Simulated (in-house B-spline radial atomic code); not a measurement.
Orbital energies and mean radii along the 98-electron series, configuration [Rn] 5f12. The effective charge is n√(-2ε), a non-relativistic measure. Computed with a B-spline radial code for spherical atoms: non-relativistic Hartree-Fock, average of the configuration, point nuclei.

For ions that NIST doesn't list, the configuration is carried over from the isoelectronic series.

This level leaves out relativity, spin-orbit splitting included, which matters for heavy ions.

| ion | Z | energy of 5f (Eh) | mean radius of 5f (bohr) | energy of 6p (Eh) | mean radius of 6p (bohr) | effective charge of 5f |
| --- | --- | --- | --- | --- | --- | --- |
| Fm2+ | 100 | -1.3248 | 1.0037 | -1.5272 | 1.7297 | 8.1388 |
| Md3+ | 101 | -2.0127 | 0.95055 | -2.0559 | 1.6434 | 10.032 |
| No4+ | 102 | -2.7667 | 0.90603 | -2.6288 | 1.5681 | 11.762 |
| Lr5+ | 103 | -3.582 | 0.86756 | -3.2429 | 1.5016 | 13.383 |
| Rf6+ | 104 | -4.4552 | 0.83367 | -3.896 | 1.4422 | 14.925 |
| Db7+ | 105 | -5.3836 | 0.80336 | -4.5865 | 1.3888 | 16.407 |
| Sg8+ | 106 | -6.3652 | 0.77597 | -5.3132 | 1.3403 | 17.84 |
| Bh9+ | 107 | -7.3984 | 0.751 | -6.0752 | 1.2959 | 19.233 |
| Hs10+ | 108 | -8.4819 | 0.72807 | -6.8716 | 1.2552 | 20.594 |
| Mt11+ | 109 | -9.6146 | 0.70688 | -7.7017 | 1.2175 | 21.926 |
| Ds12+ | 110 | -10.796 | 0.68721 | -8.565 | 1.1826 | 23.233 |
| Rg13+ | 111 | -12.024 | 0.66887 | -9.4611 | 1.15 | 24.52 |
| Cn14+ | 112 | -13.3 | 0.6517 | -10.389 | 1.1196 | 25.787 |
| Fl16+ | 114 | -15.989 | 0.6204 | -12.342 | 1.0642 | 28.275 |
| Mc17+ | 115 | -17.402 | 0.60606 | -13.365 | 1.0389 | 29.497 |
| Lv18+ | 116 | -18.86 | 0.59249 | -14.419 | 1.015 | 30.708 |
| Ts19+ | 117 | -20.362 | 0.57962 | -15.505 | 0.99229 | 31.908 |
| Og20+ | 118 | -21.909 | 0.56738 | -16.62 | 0.97077 | 33.098 |

Q: How does the screening of 5f change?

A: Z less the effective charge goes from 91.86 at Z = 100 to 84.90 at Z = 118.

Time and hardware: 18 timed runs behind this took 0.09 to 0.16 s of wall time each (median 0.11 s), on one thread (processor not recorded).
